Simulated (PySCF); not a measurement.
## Inner-shell spinors of the heavy atoms in `[I][Sb]([I])[I]`, I$_{3}$Sb

Cartesian coordinates in Å; atom numbers follow the order of the lines, from 1:
```xyz
4

Sb    0.0173   -0.0233    0.9549
I     2.4376   -0.0070   -0.3134
I    -1.1967    2.0582   -0.3365
I    -1.1749   -2.1183   -0.3355
```

Method: core levels at PBE0/pcSseg-1 (x2c-TZVPall-2c with s functions decontracted on I, x2c-TZVPall-2c with s functions decontracted on Sb), isolated molecule, Gaussian nuclear model, structure from PBE0-D3(BJ)/def2-SVP; PySCF integrals, density fitting.

Spinor energies are not binding energies: they lack relaxation and carry the functional's self-interaction error, while the splittings of deep shells compare well with spectra.

Task: List the spinor energies −ε of I2 between 25 eV and 9 keV with their spin–orbit splittings (spin–orbit X2C-1e with SNSO screening).

Result: 
```json
{"shell": "2s", "−ε (eV)": "5126.3", "splitting (eV)": ""}
{"shell": "2p1/2", "−ε (eV)": "4806.1", "splitting (eV)": "298.12"}
{"shell": "2p3/2", "−ε (eV)": "4508.0", "splitting (eV)": ""}
{"shell": "3s", "−ε (eV)": "1045.3", "splitting (eV)": ""}
{"shell": "3p1/2", "−ε (eV)": "912.8", "splitting (eV)": "56.66"}
{"shell": "3p3/2", "−ε (eV)": "856.2", "splitting (eV)": ""}
{"shell": "3d3/2", "−ε (eV)": "623.4", "splitting (eV)": "11.72"}
{"shell": "3d5/2", "−ε (eV)": "611.6", "splitting (eV)": ""}
{"shell": "4s", "−ε (eV)": "187.81", "splitting (eV)": ""}
{"shell": "4p1/2", "−ε (eV)": "141.03", "splitting (eV)": "11.09"}
{"shell": "4p3/2", "−ε (eV)": "129.94", "splitting (eV)": ""}
{"shell": "4d3/2", "−ε (eV)": "54.21", "splitting (eV)": "1.74"}
{"shell": "4d5/2", "−ε (eV)": "52.47", "splitting (eV)": ""}
```

Task: List the spinor energies −ε of Sb1 between 25 eV and 9 keV with their spin–orbit splittings (2c X2C, spin–orbit coupling included (SNSO)).

Result: 
| shell | −ε (eV) | splitting (eV) |
| --- | --- | --- |
| 2s | 4643.2 |  |
| 2p1/2 | 4340.7 | 251.31 |
| 2p3/2 | 4089.4 |  |
| 3s | 922.2 |  |
| 3p1/2 | 798.4 | 46.86 |
| 3p3/2 | 751.5 |  |
| 3d3/2 | 533.4 | 9.56 |
| 3d5/2 | 523.8 |  |
| 4s | 157.51 |  |
| 4p1/2 | 115.10 | 8.70 |
| 4p3/2 | 106.40 |  |
| 4d3/2 | 38.86 | 1.26 |
| 4d5/2 | 37.60 |  |

Timing: the PySCF run behind this (4 atoms in its input) took 38 min of wall time on one thread of Arm Neoverse N1, with a peak memory of 2.6 GiB. The host was shared with other jobs.
